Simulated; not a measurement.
Cost and result for the atomization energy of CH$_{3}$BF$_{2}$Se, SMILES `C[Se]B(F)F` (8 atoms, 7 bonds).

Charge 0, multiplicity 1. Correlated methods include outer-core shells of Se, which these sets cover unevenly. Scalar relativity is left out up to krypton. The geometry is a stationary point of PBE0-D4/def2-TZVP. It is one conformer, not always the lowest. Program: an electronic-structure code. All runs use 4 threads of an Arm Neoverse V1 on a shared host. Times are those of one run each, without the atoms' runs, and a repeat can differ threefold. Electronic energies, without spin–orbit coupling; frozen cores. CCSD(T)/CBS adds CCSD(T) − MP2 in def2-TZVPP to the MP2 limit, and its time is that of the two runs behind it. T1 = 0.011. With those shells the extrapolation isn't a true limit. HSE06 is the plane-wave form, built on full-range PBE exchange.

CCSD(T)/CBS is a level of theory with its own doubt, some kJ/mol a heavy atom from the limit and from the frozen cores, so smaller differences don't rank the functionals.

```
                           level  functions  wall time  atomization (kcal/mol)  difference from CCSD(T)/CBS  per bond
              BLYP-D4/def2-TZVPP        214      1.6 s                   766.9                          0.1       0.0
              PBE0-D4/def2-TZVPP        214      2.3 s                   769.1                          2.3       0.3
             BHLYP-D4/def2-TZVPP        214      2.5 s                   739.3                        -27.5      -3.9
             HSE06-D4/def2-TZVPP        214      2.7 s                   769.6                          2.8       0.4
         CAM-B3LYP-D4/def2-TZVPP        214      2.8 s                   769.2                          2.4       0.4
               B2PLYP/def2-TZVPP        214      4.3 s                   760.1                         -6.7      -1.0
             PBE-QIDH/def2-TZVPP        214      4.4 s                   764.6                         -2.2      -0.3
                CCSD(T)/def2-SVP        103      6.5 s                   729.6                        -37.2      -5.3
               B97M-V/def2-TZVPP        214      7.5 s                   769.1                          2.3       0.3
ωB97M-V/def2-TZVPP (with forces)        214        9 s                   766.9                          0.1       0.0
                  MP2/def2-QZVPP        407       17 s                   782.9                         16.1       2.3
              CCSD(T)/def2-TZVPP        214    2.2 min                   748.4                        -18.4      -2.6
               CCSD(T)/CBS(def2)          –    2.5 min                   766.8                          0.0       0.0
```

From r2SCAN to r2SCAN0 (25 % exact exchange), in def2-TZVPP and without D4, the atomization energy moves by −15.8 kcal/mol: exact exchange takes away binding that semilocal exchange gives to molecules. At CCSD(T), def2-SVP lies −37.2 kcal/mol from the extrapolated value and def2-TZVPP −18.3 kcal/mol: correlation converges slowly with the basis, and small sets miss more of it in the bonded molecule than in its fragments. In def2-TZVPP, CCSD(T) changes the Hartree–Fock value by +176.5 kcal/mol (the triples alone add +12.6 kcal/mol) and MP2 changes it by +200.3 kcal/mol; breaking electron pairs costs correlation energy, which Hartree–Fock lacks.

For some Ge, Se and Sn compounds the MP2-based and the directly extrapolated limit differ by 10 to 25 kJ/mol.
